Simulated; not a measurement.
Values are calculated unless marked as measured or tabulated.
Es98+, 1 electrons, occupied as 1s1.

Code: a radial shooting solver on a logarithmic mesh with Libxc functionals. Model: scalar-relativistic Kohn-Sham, BLYP, spin-polarised, spherical densities, finite nucleus; open shells are filled with parallel spins first (spin-orbit coupling, left out, can overturn this in heavy ions); Fermi nuclear charge, rms radius 5.85 fm (estimated from 0.836 A^(1/3) + 0.57 fm).

Energy parts (eV):
total: -157297.84
kinetic: 225148.90
electron-nucleus: -382420.70
Hartree: 1088.81
exchange-correlation: -1114.84

Orbitals (lengths in bohr, moments of r in powers of bohr; r(max) is where P^2 peaks):
| orbital | occ. | eigenvalue (eV) | r(max) |
|---|---|---|---|
| 1s up | 1 | -156499.5 | 0.007011 |

The highest occupied level is 1s up at -156499 eV. Spin moment in Bohr magnetons: 1. The density falls to 0.001 e/bohr^3 at r = 0.09 bohr.

Cost: the calculation behind this took 0.04 s of wall time on one thread (processor not recorded).
